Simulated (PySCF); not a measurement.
C2H5ClF2Si, SMILES FC([SiH2]Cl)(C)F. Heavy atoms are numbered as in [CH3:1][C:2]([F:3])([F:4])[SiH2:5][Cl:6]. Hydrogens are named by the atom that carries them.

Geometry optimised at PBE0-D3(BJ)/def2-SVP. The structure was generated by enumeration, and PubChem lists no compound with its InChIKey, so it may never have been made. One conformer was computed; it need not be the lowest.

These are PBE/def2-TZVP in PySCF values and carry that method's errors.

ESP charges are fitted to the potential on shells at 1.4 to 2.0 van der Waals radii. Atomic charges (e), one atom of each kind:

| atom | IAO | ESP fit | Löwdin | Mulliken | meta-Löwdin |
|---|---|---|---|---|---|
| C1 (CH3) | -0.46 | -0.64 | -0.29 | -0.36 | -0.38 |
| C2 | 0.31 | 0.47 | -0.68 | 0.23 | 0.34 |
| F3 | -0.29 | (withheld) | 0.18 | -0.16 | -0.28 |
| Si5 (SiH2) | 0.74 | (withheld) | 0.02 | 0.28 | 0.61 |
| Cl6 | -0.30 | (withheld) | 0.23 | -0.22 | -0.28 |
| H on C1 | 0.17 | 0.19 | 0.14 | 0.14 | 0.14 |
| H on Si5 | -0.09 | 0.03 | -0.02 | 0.00 | -0.07 |

What belongs in the gaps? (An estimate is asked for; the answer gives what the named calculation found.)


- F3, ESP fit: -0.20
- Si5 (SiH2), ESP fit: 0.02
- Cl6, ESP fit: -0.10

Give the Mayer and Wiberg (Löwdin basis) orders of the bonds. (The exact figures need the calculation; the answer reports its results.)


| bond | Mayer | Wiberg |
|---|---|---|
| C1–C2 | 0.98 | 1.30 |
| C2–F3 | 1.08 | 1.69 |
| C2–F4 | 1.06 | 1.67 |
| C2–Si5 | 0.94 | 1.01 |
| Si5–Cl6 | 1.17 | 1.84 |
